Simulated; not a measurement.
Harmonic frequencies (cm⁻¹) at PBE0-D4/def2-TZVP from the program: 64, 102, 184, 389, 395, 459, 571, 601, 611, 759, 914, 939, 943, 1932, 1956, 2229, 2239, 2244.

Question: Which molecule is it?
A. `O=CB(O)O`
B. `[AlH2][Se][SiH3]`
C. `OB1N=CO1`
D. `F[SiH2][O][GeH2][Cl]`

Answer: B.

Wall-clock times of runs on species here: PBE0-D4/def2-TZVP vibrational analysis (4 runs), 58 s to 2.7 min each. They ran on 2 to 4 threads of various Arm Neoverse and Intel Xeon processors (where recorded). Some shared hosts; development build.
